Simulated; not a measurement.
All-electron atom: neutral carbon in [He] 2s2 2p2. All-electron calculation, scalar-relativistic Kohn-Sham, r2SCAN, spin-polarised, spherical densities, finite nucleus; open shells are filled with parallel spins first; meta-GGA in the generalised Kohn-Sham scheme; Fermi nuclear charge, rms radius 2.4702 fm. Program: a radial shooting solver on a logarithmic mesh with Libxc functionals.

Local quantities along the radius. ELF = 1/(1 + alpha^2) is the electron localisation function; alpha = (tau - tau_W)/tau_unif compares the Pauli kinetic energy density with that of the uniform gas (summed over spins). tau is taken from the large components.

```
   r/bohr * ELF (the largest magnitude, 1, reaches the edge; | marks zero)
  0.01149 |                                                      *
  0.01285 |                                                      *
  0.01426 |                                                      *
  0.01583 |                                                      *
   0.0177 |                                                      *
  0.01964 |                                                      *
  0.02197 |                                                      *
  0.02438 |                                                      *
  0.02727 |                                                      *
  0.03026 |                                                      *
  0.03357 |                                                      *
  0.03755 |                                                      *
  0.04167 |                                                      *
  0.04661 |                                                      *
  0.05171 |                                                      *
  0.05738 |                                                      *
  0.06418 |                                                      *
  0.07122 |                                                      *
  0.07966 |                                                      *
  0.08839 |                                                      *
  0.09807 |                                                      *
   0.1097 |                                                      *
   0.1217 |                                                      *
   0.1361 |                                                      *
   0.1511 |                                                      *
    0.169 |                                                      *
   0.1875 |                                                      *
    0.208 |                                                      *
   0.2327 |                                                      *
   0.2582 |                                                     *
   0.2888 |                                                    *
   0.3204 |                                                  *
   0.3556 |                                           *
   0.3977 |                             *
   0.4413 |              *
   0.4936 |      *
   0.5477 |   *
   0.6126 |   *
   0.6797 |     *
   0.7542 |            *
   0.8436 |                         *
   0.9361 |                                    *
    1.047 |                                           *
    1.162 |                                              *
    1.289 |                                               *
    1.442 |                                                *
      1.6 |                                                *
     1.79 |                                               *
    1.986 |                                              *
    2.203 |                                            *
    2.464 |                                        *
    2.735 |                                   *
    3.059 |                           *
    3.394 |                   *
    3.796 |           *
    4.212 |     *
    4.674 |  *
    5.228 |*
    5.801 *
    6.488 *
    7.199 *
```

On this mesh the ELF has minima near r = 0.61 bohr, which separate the shells, and maxima near 1.4 (0.89).

The calculation behind this took 0.16 s on one thread of Arm Neoverse N1. The host was shared, so the time is rough.
